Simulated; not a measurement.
Reaction (germylene formation by 1,1-elimination): `C[CH](C)[GeH3]` → `CCC` + `[GeH2]`

Program: an electronic-structure code. Geometries: PBE0-D4/def2-TZVP. ΔE: electronic, gas phase. CCSD(T)/CBS adds triple-zeta CCSD(T) − MP2 to the extrapolated MP2 energy (def2 sets, frozen cores). DFT in def2-TZVPP. B3LYP here is the variant with VWN-RPA as its local correlation; programs differ in this. HSE06 is defined as in plane-wave codes. For Ge outer-core shells are correlated without core-valence functions, which leaves a few kJ/mol of doubt a bond. Scalar relativity is left out up to krypton.

`C[CH](C)[GeH3]`:

```xyz
14

C    -0.808    0.027    1.301
C     0.030    0.462    0.106
C    -0.814    0.594   -1.154
Ge    1.532   -0.777   -0.183
H    -0.217   -0.034    2.218
H    -1.627    0.732    1.480
H    -1.259   -0.956    1.131
H     0.486    1.433    0.329
H    -1.264   -0.365   -1.431
H    -0.228    0.943   -2.008
H    -1.633    1.304   -1.002
H     2.400   -0.315   -1.369
H     0.984   -2.184   -0.496
H     2.417   -0.865    1.075
```

`CCC`:

```xyz
11

C    -0.158    1.250    0.254
C     0.589   -0.070    0.160
C    -0.278   -1.198   -0.373
H    -1.023    1.165    0.919
H    -0.529    1.562   -0.726
H     0.480    2.049    0.639
H     1.466    0.052   -0.484
H     0.976   -0.342    1.148
H     0.275   -2.138   -0.434
H    -0.652   -0.966   -1.374
H    -1.147   -1.364    0.271
```

`[GeH2]`:

```xyz
3

Ge   -0.325    0.319   -0.593
H    -0.564   -1.027    0.228
H     0.889    0.709    0.365
```

```csv
level,ΔE (kJ/mol),difference from CCSD(T)/CBS
LDA (SPW92),183.4,31.5
PBE-D4,144.6,-7.3
revPBE-D4,138.1,-13.8
BLYP-D4,119.2,-32.7
r2SCAN-D4,158.5,6.6
B97M-V,148.2,-3.7
PBE0-D4,152.6,0.7
B3LYP-D4,128.9,-23.0
r2SCAN0-D4,159.8,7.9
HSE06-D4,152.2,0.3
BHLYP-D4,137.8,-14.1
CAM-B3LYP-D4,139.4,-12.5
ωB97X-V,151.7,-0.2
ωB97M-V,138.5,-13.4
B2PLYP,134.7,-17.2
PBE-QIDH,164.8,12.9
revPBE,114.6,-37.3
BLYP,97.8,-54.1
r2SCAN,155.8,3.9
PBE0,143.5,-8.4
B3LYP,112.2,-39.7
r2SCAN0,156.5,4.6
HSE06,143.6,-8.3
BHLYP,123.6,-28.3
CAM-B3LYP,130.0,-21.9
LC-ωPBE,158.7,6.8
HF/def2-SVP,110.4,-41.5
MP2/def2-SVP,160.1,8.2
CCSD/def2-SVP,133.6,-18.3
CCSD(T)/def2-SVP,139.1,-12.8
HF/def2-TZVPP,107.9,-44.0
MP2/def2-TZVPP,173.0,21.1
SCS-MP2/def2-TZVPP,155.2,3.3
CCSD/def2-TZVPP,147.7,-4.2
CCSD(T)/def2-TZVPP,154.6,2.7
HF/def2-QZVPP,106.4,-45.5
SCS-MP2/def2-QZVPP,153.7,1.8
HF/CBS(def2),106.1,-45.8
MP2/CBS(def2),170.3,18.4
CCSD/CBS(def2),144.9,-7.0
CCSD(T)/CBS,151.9,0
```

Task: What do rigid-rotor, harmonic-oscillator terms from PBE0-D4/def2-TZVP frequencies (298.15 K, 1 bar) make of the CCSD(T)/CBS value? (Best estimate.)

Result: Computed: ΔZPE = -5.5 kJ/mol, ΔH = +150.0 kJ/mol, ΔS = 149 J/(mol·K), ΔG = +105.6 kJ/mol.

Largest T1 diagnostic among the species: 0.012.

Leaving LDA and LC-ωPBE aside and taking each functional with its dispersion term where it has one, the values spread over 45.6 kJ/mol, from BLYP-D4 to PBE-QIDH. LDA lies +49.2 kJ/mol from PBE without D4. In def2-TZVPP, CCSD(T) changes the Hartree–Fock value by +46.7 kJ/mol (the triples alone add +7.0 kJ/mol) and MP2 changes it by +65.1 kJ/mol. At CCSD(T), def2-SVP lies −12.8 kJ/mol from the extrapolated value and def2-TZVPP +2.7 kJ/mol.

CCSD(T)/CBS has its own doubt, a few kJ/mol and more with outer-core shells, so smaller differences from it don't rank the levels.

Wall times of runs on species here (3 to 14 atoms): revPBE-D4/def2-TZVPP single point (3 runs), 0.45 to 6 s each on 2 threads; BHLYP-D4/def2-TZVPP single point (3 runs), 0.55 to 10 s each on 2 threads; B3LYP-D4/def2-TZVPP single point (3 runs), 0.7 to 15 s each on 2 threads; CCSD(T)/def2-TZVPP single point (3 runs), 1.2 to 55 s each on 2 threads, plus one NVIDIA H100 GPU for one of the runs; B97M-V/def2-TZVPP single point (3 runs), 1.7 to 25 s each on 2 threads; PBE0-D4/def2-TZVP vibrational analysis (3 runs), 3 s to 12 min each on 2 threads. The processor wasn't recorded. Some GPUs were shared, so the times are rough. The program was a development build.
